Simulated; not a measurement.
`[BH2][Zn][NH2]` + `NC[SiH3]` → `B[SiH2]CN` + `[NH2][ZnH]`  (formal exchange of groups at a B–Zn bond)

Program: an electronic-structure code. Geometries: PBE0-D4/def2-TZVP. ΔE: electronic, gas phase. CCSD(T)/CBS adds triple-zeta CCSD(T) − MP2 to the extrapolated MP2 energy (def2 sets, frozen cores). Functionals use def2-TZVPP. Scalar relativity is left out up to krypton. One conformer a species, not always the lowest.

```json
{"level": "PBE-D4", "ΔE (kcal/mol)": "1.5"}
{"level": "r2SCAN", "ΔE (kcal/mol)": "1.8"}
```

(1) What does CCSD(T)/CBS give? (Estimate.)

Largest T1 diagnostic among the species: 0.016.

## Answers

(1) The calculation gave: +2.0 kcal/mol. The listed levels differ from it by -0.5, -0.2 kcal/mol.

At CCSD(T), def2-SVP lies +0.8 kcal/mol from the extrapolated value and def2-TZVPP −0.6 kcal/mol. From PBE to PBE0 (25 % exact exchange), in def2-TZVPP and without D4, ΔE moves by −0.8 kcal/mol. Leaving LDA and LC-ωPBE aside and taking each functional with its dispersion term where it has one, the values, not all of them listed here, spread over 2.9 kcal/mol, from B97M-V to BLYP-D4.

CCSD(T)/CBS has its own doubt, a few kJ/mol, so smaller differences from it don't rank the levels.

Wall-clock times of runs on species here (5 to 12 atoms): BLYP-D4/def2-TZVPP single point (4 runs), 1 to 3.2 s each; CCSD(T)/def2-TZVPP single point (2 runs), 38 s to 11 min each. They ran on 2 threads of Arm Neoverse V1 or Arm Neoverse V2 (where recorded). Some hosts were shared, so the times are rough. The program was a development build.
